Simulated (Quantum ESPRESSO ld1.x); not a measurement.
U73+, configuration [Ar] 3d1. Method: scalar-relativistic Kohn-Sham, LDA (Slater exchange, Perdew-Zunger correlation), spin-polarised, spherical densities, point nucleus; open shells are filled with parallel spins first; computed with ld1.x of Quantum ESPRESSO 7.5.

Normalised radial functions P(r) = r R(r), r in bohr:

```
   r/bohr * 3s down, o 3p up (the largest magnitude, 3.05, reaches the edge; | marks zero, & curves that meet)
 0.001035                             o    *
 0.001157                             o     *
 0.001284                             o     *
 0.001436                             o      *
 0.001594                             o      *
 0.001768                             o      *
 0.001978                             |o      *
 0.002195                             |o      *
 0.002455                             |o       *
 0.002724                             |o       *
 0.003022                             |o       *
  0.00338                             |o        *
 0.003751                             | o       *
 0.004195                             | o       *
 0.004655                             | o       *
 0.005165                             |  o       *
 0.005777                             |  o      *
 0.006411                             |   o     *
  0.00717                             |   o     *
 0.007956                             |    o   *
 0.008828                             |     o *
 0.009875                             |     o*
  0.01096                             |     *o
  0.01226                             |    *  o
   0.0136                             |  *      o
  0.01509                             |*         o
  0.01688                           * |           o
  0.01873                         *   |            o
  0.02078                      *      |             o
  0.02324                    *        |              o
  0.02579                 *           |               o
  0.02885               *             |               o
  0.03201              *              |               o
  0.03552             *               |               o
  0.03972             *               |             o
  0.04408              *              |           o
   0.0493                *            |         o
  0.05471                   *         |     o
   0.0607                        *    | o
   0.0679                          o  *
  0.07534                     o       |     *
  0.08427                o            |           *
   0.0935           o                 |                 *
   0.1037       o                     |                     *
    0.116    o                        |                         *
   0.1288   o                         |                          *
    0.144   o                         |                         *
   0.1598     o                       |                       *
   0.1773        o                    |                    *
   0.1983            o                |                *
   0.2201                o            |           *
   0.2462                    o        |       *
   0.2731                       o     |    *
   0.3031                         o   |  *
    0.339                           o | *
   0.3761                            o|*
   0.4207                             &
   0.4668                             &
```

3s down: eigenvalue -10787.1 eV, 2 radial nodes at r = 0.0156, 0.0674 bohr, <r> = 0.140 bohr, 90 % of the charge inside 0.205 bohr. 3p up: eigenvalue -9749.4 eV, 1 radial node at r = 0.0635 bohr, <r> = 0.142 bohr, 90 % of the charge inside 0.211 bohr.

Cost: the calculation behind this took 0.65 s of wall time on one thread (processor not recorded).
